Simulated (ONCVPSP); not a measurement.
## Building the ONCV potential for Ta (PBE, scalar-relativistic).

ONCVPSP 4.0.1 was run on this input:

```
# ATOM AND REFERENCE CONFIGURATION
# atsym  z   nc   nv     iexc    psfile
  Ta 73.00   12    2        4      upf
#
#   n    l    f
    1    0    2.00
    2    0    2.00
    2    1    6.00
    3    0    2.00
    3    1    6.00
    3    2   10.00
    4    0    2.00
    4    1    6.00
    4    2   10.00
    4    3   14.00
    5    0    2.00
    5    1    6.00
    5    2    3.00
    6    0    2.00
#
# PSEUDOPOTENTIAL AND OPTIMIZATION
# lmax
    2
#
#   l,   rc,      ep,       ncon, nbas, qcut
    0    2.05    0.00    4    7    3.60
    1    2.65    0.40    4    7    3.60
    2    2.70    0.00    4    9    6.90
#
# LOCAL POTENTIAL
# lloc, lpopt,  rc(5),   dvloc0
    4    3    1.45    0.00
#
# VANDERBILT-KLEINMAN-BYLANDER PROJECTORs
# l, nproj, debl
    0    2    1.60
    1    2    2.10
    2    2    1.20
#
# MODEL CORE CHARGE
# icmod, fcfact, rcfact
    0    0.00    0.00
#
# LOG DERIVATIVE ANALYSIS
# epsh1, epsh2, depsh
   -2.00    5.00    0.02
#
# OUTPUT GRID
# rlmax, drl
    6.00    0.01
#
# TEST CONFIGURATIONS
# ncnf
    4
# nvcnf
#   n    l    f
    2
    5    2    3.00
    6    0    1.00
#
    2
    5    2    3.00
    6    0    0.00
#
    2
    5    2    2.00
    6    0    0.00
#
    2
    5    2    4.00
    6    0    1.00
#
```

Command:

```bash
oncvpsp.x < Ta.dat > Ta.out
```

The program printed (shortened: citation, most of the input echo, consistency checks and plot data are left out):

```
ONCVPSP  (Optimized Norm-Conservinng Vanderbilt PSeudopotential)
scalar-relativistic version 4.0.1

#   n    l    f        energy (Ha)
    1    0    2.00    -2.4758805E+03
    2    0    2.00    -4.2537754E+02
    2    1    6.00    -3.7273829E+02
    3    0    2.00    -9.7446992E+01
    3    1    6.00    -8.1793170E+01
    3    2   10.00    -6.3540421E+01
    4    0    2.00    -1.9867990E+01
    4    1    6.00    -1.4734028E+01
    4    2   10.00    -8.1654646E+00
    4    3   14.00    -9.0786717E-01
    5    0    2.00    -2.6828014E+00
    5    1    6.00    -1.4478904E+00
    5    2    3.00    -1.3196212E-01
    6    0    2.00    -2.0000968E-01

Reference configufation results
  iterations    31
  all-electron total energy (Ha)   -1.56045591D+04

Begin loop to  construct optimized pseudo wave functions
and semi-local pseudopoentials for all angular momenta

   Wellstate for l =  0  n =  7
     eigenvalue =   1.4000
     asymptotic potential =   1.9000
     half-point radius =  3.4839

Calculating optimized projector #   1

 for l=   0

    Fraction of norm inside rc  0.114278
    Optimizing pswf for qcut=   3.59 a_B^-1,  ecut=   6.45 Ha

optimize: ERROR ps0norm > uunorm, code will stop
```

The run stopped because the continuity conditions at rc already need more norm inside rc than the all-electron wave has, so norm conservation cannot be met.

The run took about 0.29 s on one core of a shared server CPU.
